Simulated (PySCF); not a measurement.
## Two-dimensional NMR puzzle

Compound of formula C₅H₇ClO₂Si. Correlations simulated from computed shifts and the bond graph:

HSQC (one-bond C–H):
```
  δH    δC
3.94  52.5
2.10  10.0
```

COSY cross peaks (H two or three bonds apart, from the bond graph; peaks can be absent where the dihedral angle is near 90°):
```
  δH    δH
5.14  2.10
```

HMBC (two and three bonds, from the bond graph):
```
  δH          δC
5.14  92.2, 10.0
3.94       160.3
2.10  92.2, 80.6
```

Carbons without hydrogens: δ 160.3, 92.2, 80.6.

Relativity neglected, rapidly exchanging positions averaged, gas phase, single conformer. PBE0/pcSseg-1 with gauge-including orbitals; coordinates at the GFN2-xTB level; PySCF 2.14.0 with density-fitted response routines.

Chemical shifts δ = σref − σ; ¹H (31.72 ppm), ¹³C (186.93 ppm) vs TMS, all at this level.

Exchangeable hydrogens are left out of these lists.

Work out the connectivity.

Answers

`COC(=O)C#CC[SiH2]Cl`.

Mapped SMILES: `[CH3:1][O:2][C:3](=[O:4])[C:5]#[C:6][CH2:7][SiH2:8][Cl:9]`; H(Xn) means a hydrogen on atom n.

δC 160.3 is C3, an ester carbonyl carbon. δC 92.2 is C6, an alkyne carbon. δC 80.6 is C5, an alkyne carbon. δC 52.5 is C1, a methyl carbon bonded to O (δH 3.94). δC 10.0 is C7, a propargylic sp3 CH2 bonded to Si (δH 2.10). HMBC from δH 5.14 reaches the proton-free carbon C6. HMBC from δH 3.94 reaches the proton-free carbon C3. HMBC from δH 2.10 reaches the proton-free carbons C6, C5. COSY links 5.14–2.10.

The shifts were computed for this structure.

Shifts are as computed. Against solution values, carbons near 30 ppm lie about +3 ppm off and those near 130 ppm about +5 ppm. Of 1309 compounds with measured shifts, 239 miss one by over three times the rms of a fit or turn the order of signals round; such compounds aren't used in these exercises.

Cost: the PBE0/pcSseg-1 NMR shielding run behind this (16 atoms in its input) took 68 s of wall time on one thread of Arm Neoverse N1, with a peak memory of 0.9 GiB. The host was shared with other jobs, which can slow a run.
